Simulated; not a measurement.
Reactions of CH5BrGe, SMILES `[CH3][GeH2][Br]`.

Computed with an electronic-structure code on PBE0-D4/def2-TZVP structures; ΔE is electronic, products minus reactants. CCSD(T)/CBS adds triple-zeta CCSD(T) − MP2 to the extrapolated MP2 energy (def2 sets, frozen cores). This one scheme is used for every species, atoms too. Functionals use def2-TZVPP. Open shells (•) are unrestricted, without spin–orbit coupling. Elements past krypton have def2 core potentials. Bonds to Br, Cd, Ge, In are less sure, by a few kJ/mol each and by 10 to 20 or more in all where they break to atoms, as the def2 sets lack core-valence functions. Scalar relativity is left out up to krypton. One conformer a species, not always the lowest.

```csv
reaction,PBE0-D4 (eV)
`[CH3][GeH2][Br]` + BH₃ → `[BH2][GeH2][Br]` + CH₄,-0.13
`[CH3][GeH2][Br]` + H• → `[CH3][GeH][Br]`• + H₂,-0.88
`[CH3][GeH2][Br]` + `[OH]`• → `[CH3][GeH][Br]`• + H₂O,-1.59
`[CH3][GeH2][Br]` + `[Cl][InH2]` → `[Cl][GeH2][Br]` + `[CH3][InH2]`,0.81
`[CH3][GeH2][Br]` + HCl → `[CH3][GeH2][Cl]` + HBr,0.10
`[CH3][GeH2][Br]` + BH₃ → `[BH2][GeH2][CH3]` + HBr,0.99
`[CH3][GeH2][Br]` + `C#C` → `C#[C][GeH2][CH3]` + HBr,0.72
`[CH3][GeH2][Br]` + CH₃NH₂ → `[CH3][GeH2][CH2]N` + HBr,1.19
`[CH3][GeH2][Br]` + `[OH][Cd][F]` → `[CH3][GeH2][F]` + `[OH][Cd][Br]`,-0.87
`[CH3][GeH2][Br]` + CH₃SH → `C[S][GeH2][CH3]` + HBr,0.42
```

Q: Give the CCSD(T)/CBS values in the same order. (An estimate is asked.)

A: The calculation gave: -0.07, -0.87, -1.58, 0.85, 0.10, 1.00, 0.69, 1.14, -0.89, 0.41 eV.

Largest T1 diagnostic: 0.017, for `[OH][Cd][F]`.

Wall times of runs on species here (2 to 13 atoms): PBE0-D4/def2-TZVPP single point (24 runs), 0.05 to 3.7 s each; PBE0-D4/def2-TZVP relaxation (24 runs), 0.15 to 25 s each; CCSD(T)/def2-TZVPP single point (24 runs), 0.1 s to 5 min each; PBE0-D4/def2-TZVP vibrational analysis (23 runs), 0.15 s to 2.1 min each. They ran on 2 to 4 threads of various AMD EPYC, Arm Neoverse and Intel Xeon processors (where recorded). Some hosts were shared with other jobs. The program was a development build.
